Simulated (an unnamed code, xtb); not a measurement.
Two structures of CH3BrSi2

Structure I: a singlet given by its coordinates. Structure II: a singlet given by its coordinates. Both are isolated molecules in the gas phase, relaxed with r2SCAN-D4/def2-SVP.

I (Å):

| atom | x (Å) | y (Å) | z (Å) |
| --- | --- | --- | --- |
| C | 1.3502 | -0.7277 | 0.2551 |
| Br | -0.7214 | 1.7791 | -1.0785 |
| Si | 1.0080 | 1.0140 | 0.1140 |
| Si | 0.7733 | -0.7323 | 1.9211 |
| H | 2.0520 | 2.0692 | 0.0560 |
| H | 1.7228 | -1.4975 | -0.4221 |
| H | 0.5344 | 1.0489 | 1.6519 |

Close contacts (Å): C1–Si3 1.78, C1–Si4 1.76, Br2–Si3 2.24, Si3–Si4 2.52, C1–H6 1.09, Si3–H5 1.49, Si3–H7 1.61, Si4–H7 1.82.

II (Å):

```xyz
7

C    -1.4261    1.5789   -0.0366
Br   -2.5107    1.9494    2.8771
Si   -2.6692    2.7841    0.2019
Si   -1.0214    0.7739    1.5260
H    -0.9568    1.3435   -1.0007
H     0.3119    1.0123    2.1530
H    -1.3875   -0.6582    1.7330
```

Close contacts (Å): C1–Si3 1.75, C1–Si4 1.80, Br2–Si3 2.81, Br2–Si4 2.33, C1–H5 1.10, Si4–H6 1.49, Si4–H7 1.49.

Estimate E(II) − E(I) at the level CCSD(T)/def2-SVP + ΔMP2/def2-TZVPP.

Calculated at CCSD(T)/def2-SVP + ΔMP2/def2-TZVPP: E(II) − E(I) = −6.56 kJ/mol, so structure II lies lower.

The same difference at several levels:

```json
{"level": "r2SCAN-D4/def2-SVP", "geometry": "r2SCAN-D4/def2-SVP", "E(II) − E(I) (kJ/mol)": "−0.23", "departure from the last row (kJ/mol)": "+6.33", "job, with rough time for the two": "optimisation, 78 s"}
{"level": "HF/def2-SVP", "geometry": "r2SCAN-D4/def2-SVP", "E(II) − E(I) (kJ/mol)": "−26.10", "departure from the last row (kJ/mol)": "−19.53", "job, with rough time for the two": "part of the CCSD(T) run"}
{"level": "MP2/def2-SVP", "geometry": "r2SCAN-D4/def2-SVP", "E(II) − E(I) (kJ/mol)": "−3.84", "departure from the last row (kJ/mol)": "+2.72", "job, with rough time for the two": "part of the CCSD(T) run"}
{"level": "CCSD(T)/def2-SVP", "geometry": "r2SCAN-D4/def2-SVP", "E(II) − E(I) (kJ/mol)": "−6.26", "departure from the last row (kJ/mol)": "+0.31", "job, with rough time for the two": "single point"}
{"level": "CCSD(T)/def2-SVP + ΔMP2/def2-TZVPP", "geometry": "r2SCAN-D4/def2-SVP", "E(II) − E(I) (kJ/mol)": "−6.56", "departure from the last row (kJ/mol)": "", "job, with rough time for the two": "single point, 81 s"}
```

r2SCAN-D4/def2-SVP finds them nearly level. The largest departure from CCSD(T)/def2-SVP + ΔMP2/def2-TZVPP is that of HF/def2-SVP, 19.53 kJ/mol. Levels run at GFN2-xTB geometries aren't shown. The last row adds to CCSD(T) the change of the MP2 difference between the two basis sets, here −0.31 kJ/mol.

With harmonic frequencies from r2SCAN-D4/def2-SVP (ideal gas, rigid rotor, one conformer each, 298.15 K, 1 atm): the zero-point term adds −1.03 kJ/mol; ΔH is −6.78 and ΔG −8.12 kJ/mol.

The correlated steps freeze 20 core orbitals; the filled d shell of Br is correlated, in a basis made for valence electrons. Mirror images aren't counted in ΔG. Codes used: unnamed code; the last row on 1 thread of AMD EPYC (Zen 3) on a shared host.

Time and hardware: 12 timed runs behind this (inputs of 7 atoms) took 0.57 s to 4.5 min of wall time each (median 20 s), on one thread of AMD EPYC (Zen 3). The machines were shared, and the unnamed code was a development build.
